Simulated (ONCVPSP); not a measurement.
# californium (Cf) ONCV: all-electron and pseudo phase curves

- Element: californium
- Generator: ONCVPSP 4.0.1
- Type: optimised norm-conserving Vanderbilt (ONCV)
- Functional: PBE
- Relativity: fully relativistic
- Frozen core: [Xe] 4f14 5d10 5f9
- Valence charge: 11
- Reference configuration: 6s2 6p6 6d1 7s2
- Partial waves: 6s+7s: rc 2.45 bohr, ncon 4, nbas 7, qcut 6 1/bohr, 3 projectors, debl 1.9 Ha; 6p: rc 2.35 bohr, ncon 4, nbas 7, qcut 6.4 1/bohr, 2 projectors, debl 3.5 Ha; 6d: rc 2.80 bohr, ncon 4, nbas 8, qcut 3.1 1/bohr, 2 projectors, debl 2.3 Ha
- Local potential: polynomial inside 2.00 bohr (lpopt 5, dvloc0 0 Ha)
- Core correction: Teter function, fcfact 2.5, rcfact 1.25

Open shells are filled in proportion to 2j + 1.

The phase is arctan(r·R′/R) of the radial function R(r), unwrapped; energies in Ha, scanned from -4 to 5 Ha. A pole is an energy at which the radial function vanishes at the test radius. The pseudo phase is shifted by a multiple of π to meet the all-electron one at the reference energy, and phase errors are pseudo minus all-electron; the curves can meet again beyond the range given. Levels narrower than the energy grid can be missing from the lists of poles.

**Question.** For each channel, where are the poles, and over which energies does the pseudopotential scatter like the atom?

**Answer.**

| channel | radius (bohr) | reference energy (Ha) | poles, all-electron | poles, pseudo | unbroken range about the reference energy with phases within 0.05 rad | phase error 1 Ha above the reference energy (rad) |
| --- | --- | --- | --- | --- | --- | --- |
| s | 2.48 | -0.17 | -2.12, 2.25 | -2.12, 2.25 | below 4.6 | +0.000 |
| p3/2 | 2.38 | -0.88 | -0.47, 4.46 | -0.47, 4.43 | the whole range | -0.000 |
| p1/2 | 2.38 | -1.38 | -1.18, 3.49 | -1.18, 3.49 | the whole range | +0.001 |
| d5/2 | 2.85 | -0.06 | 0.50, 3.79 | 0.50, 3.83 | the whole range | +0.000 |
| d3/2 | 2.85 | -0.08 | 0.41, 3.64 | 0.41, 3.63 | below 4.6 | +0.001 |

Phases in the p1/2 channel:

```csv
E (Ha),all-electron,pseudo
-3.98,1.372,1.372
-3.50,1.349,1.350
-3.02,1.316,1.317
-2.54,1.260,1.260
-2.06,1.115,1.115
-1.58,-0.404,-0.404
-1.10,-1.622,-1.622
-0.62,-1.801,-1.801
-0.14,-1.975,-1.974
0.34,-2.359,-2.357
0.82,-3.482,-3.479
1.30,-4.239,-4.239
1.78,-4.474,-4.473
2.26,-4.580,-4.580
2.74,-4.644,-4.644
3.22,-4.690,-4.690
3.70,-4.729,-4.729
4.18,-4.767,-4.768
4.66,-4.811,-4.813
```

Time and hardware: the ONCVPSP run behind this needed 9.7 s of wall time on one thread (processor not recorded).
